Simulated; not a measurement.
Reactions of `[OH][SnH2][Br]`.

Program: an electronic-structure code. Geometries: PBE0-D4/def2-TZVP. ΔE: electronic, gas phase. CCSD(T)/CBS is the MP2 limit (def2-TZVPP, def2-QZVPP) plus CCSD(T) − MP2 in def2-TZVPP, frozen cores. This one scheme is used for every species, atoms too. No spin–orbit coupling; open shells (•) take unrestricted orbitals. Spin–orbit coupling would lower the free atoms: a little for O; clearly for Br; strongly for Sn. Elements past krypton have def2 core potentials. For Br, Sn outer-core shells are correlated without core-valence functions, so the limit isn't a true one: a few kJ/mol of doubt a bond, and 10 to 20 or more in all where bonds break to atoms. Scalar relativity is left out up to krypton. One conformer a species, not always the lowest.

Question: Order these by ΔE at CCSD(T)/CBS, lowest first. (Estimate.)
A. `[OH][SnH2][Br]` + HBr → `[Br][SnH2][Br]` + H₂O
B. `[OH][SnH2][Br]` + HCl → `[Cl][SnH2][Br]` + H₂O
C. `[OH][SnH2][Br]` + H–F → `[OH][SnH2][F]` + HBr
D. `[OH][SnH2][Br]` + HCl → `[OH][SnH2][Cl]` + HBr
E. `[OH][SnH2][Br]` → H₂ + `[OH][Sn][Br]`
F. `[OH][SnH2][Br]` + H–F → `[F][SnH2][Br]` + H₂O
G. `[OH][SnH2][Br]` → Br• + 3 H• + O• + Sn•
H. `[OH][SnH2][Br]` + CH₃OH → `C[O][SnH2][Br]` + H₂O

Answer: A (-84.4 kJ/mol), B (-68.4 kJ/mol), F (-30.7 kJ/mol), E (-21.3 kJ/mol), H (-4.8 kJ/mol), D (+15.0 kJ/mol), C (+50.5 kJ/mol), G (+1658.9 kJ/mol).

Largest T1 diagnostic: 0.015, for `[OH][Sn][Br]`.

Wall times of runs on species here (2 to 9 atoms): CCSD(T)/def2-QZVPP single point (7 runs), 0.15 to 87 s each on 2 threads, plus one NVIDIA H100 GPU for one of the runs; PBE0-D4/def2-TZVP vibrational analysis (14 runs), 0.15 s to 2.5 min each on 2 to 4 threads. They ran on AMD EPYC 7R13 or Arm Neoverse V1 (where recorded). Some hosts and some GPUs were shared, and the program was a development build.
